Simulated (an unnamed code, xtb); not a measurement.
CH4CuNO: which of two structures lies lower

Structure I is a singlet given by its coordinates and structure II is a singlet given by its coordinates. Both are isolated molecules in the gas phase, relaxed with B3LYP/6-31G*.

I (Å):

```
atom    x (Å)    y (Å)    z (Å)
   C   1.6615   0.2810   0.4718
  Cu  -0.9342  -0.4208   0.1794
   N   0.8475  -0.7181   0.5195
   O   1.2470   1.5049   0.1858
   H   0.2630   1.4155   0.0434
   H   2.7320   0.2197   0.6552
   H   1.3126  -1.5941   0.7513
   H  -2.3262   0.0330  -0.1257
```

Close contacts (Å): C1–N3 1.29, C1–O4 1.32, Cu2–N3 1.84, C1–H6 1.09, Cu2–H5 2.20, Cu2–H8 1.50, N3–H7 1.02, O4–H5 1.00.

II (Å):

```xyz
8

C     1.9084   -1.2055    0.5805
Cu    0.6496   -1.1451   -1.7740
N     0.9193   -0.4265    1.0302
O     1.9751   -1.6218   -0.5924
H    -0.4488   -0.7250   -2.6760
H     0.2058   -0.1880    0.3372
H     0.8717   -0.0920    1.9831
H     2.6842   -1.4738    1.3045
```

Close contacts (Å): C1–Cu2 2.67, C1–N3 1.34, C1–O4 1.25, Cu2–O4 1.84, C1–H8 1.09, Cu2–H5 1.48, Cu2–H6 2.36, N3–H6 1.02, N3–H7 1.01.

Runs give these differences E(II) − E(I): GFN2-xTB −0.241 eV; HF/STO-3G +0.560 eV (at GFN2-xTB geometries); r2SCAN-D4/def2-SVP −0.253 eV (at GFN2-xTB geometries).

Task: Estimate E(II) − E(I) at the level CCSD(T)/def2-TZVP.

Result: Calculated at CCSD(T)/def2-TZVP: E(II) − E(I) = −0.168 eV, so structure II lies lower.

How the difference moves with the method:

```
             level      geometry  E(II) − E(I) (eV)  departure from the last row (eV)  job, with rough time for the two
          GFN2-xTB      GFN2-xTB              −0.241                            −0.073              optimisation
         HF/STO-3G      GFN2-xTB              +0.560                            +0.728               single point, 2.1 s
r2SCAN-D4/def2-SVP      GFN2-xTB              −0.253                            −0.085               single point, 3.2 s
      B3LYP/6-31G*  B3LYP/6-31G*              −0.152                            +0.016                optimisation, 29 s
      HF/def2-TZVP  B3LYP/6-31G*              −0.469                            −0.301           part of the CCSD(T) run
     MP2/def2-TZVP  B3LYP/6-31G*              −0.118                            +0.050           part of the CCSD(T) run
 CCSD(T)/def2-TZVP  B3LYP/6-31G*              −0.168                                               single point, 2.7 min
```

HF/STO-3G puts the two in the other order. The largest departure from CCSD(T)/def2-TZVP is that of HF/STO-3G, 0.728 eV.

With harmonic frequencies from B3LYP/6-31G* (ideal gas, rigid rotor, one conformer each, 298.15 K, 1 atm): on the last row, ΔE + ΔZPE = −0.180, ΔH = −0.169, ΔG = −0.189 eV.

The T1 diagnostic of structures I and II is large, so the coupled-cluster value is less sure. The correlated steps freeze 8 core orbitals; the last core shell of Cu is correlated, in a basis made for valence electrons. Programs: unnamed code, xtb 6.7.1; the last row on 2 threads of Arm Neoverse V2 on a shared host.
